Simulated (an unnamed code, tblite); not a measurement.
Forces on BC₃ at its PBE-D4/def2-TZVP geometry. Total charge 0; doublet.

The xTB rows come from tblite. At r2SCAN-D4/def2-TZVP the charge 0 doublet is spin-contaminated (final ⟨S²⟩ up to 1.77, 0.75 for a pure state). The geometry of the doublet was relaxed on an unsound state (⟨S²⟩ 1.76, where a pure state has 0.75). At PBE0-D4/def2-TZVP a quartet of charge 0 lies 0.47 eV below the doublet, each at its own geometry. The structure comes from a short search, and lower isomers may exist.

GFN1-xTB (tblite), largest force 2.44 eV/Å:

```xyz
4
positions Å, forces eV/Å
B     1.921   -0.468    0.406    0.659   -0.044   -0.028
C    -0.633    0.156   -0.136   -2.006    0.703   -0.730
C     0.596   -0.151    0.134   -0.955   -0.049    0.202
C    -1.884    0.463   -0.404    2.301   -0.609    0.556
```

GFN2-xTB (tblite), largest force 3.32 eV/Å:

```
B -1.732 0.654 -0.698
C -2.815 1.183 -1.308
C 2.074 -1.113 1.310
C 2.473 -0.724 0.696
```

r2SCAN-D4/def2-TZVP (unnamed code), largest force 0.42 eV/Å:

```
B -0.287 0.065 -0.054
C 0.343 -0.094 0.087
C -0.390 0.109 -0.102
C 0.334 -0.080 0.069
```

Wall-clock times with 4 atoms in the input: r2SCAN-D4/def2-TZVP single point in the unnamed code, 11 s on 4 threads, on Arm Neoverse V1. Time covers all that its run computed. The hosts were shared, so the times are rough. The unnamed code was a development build.
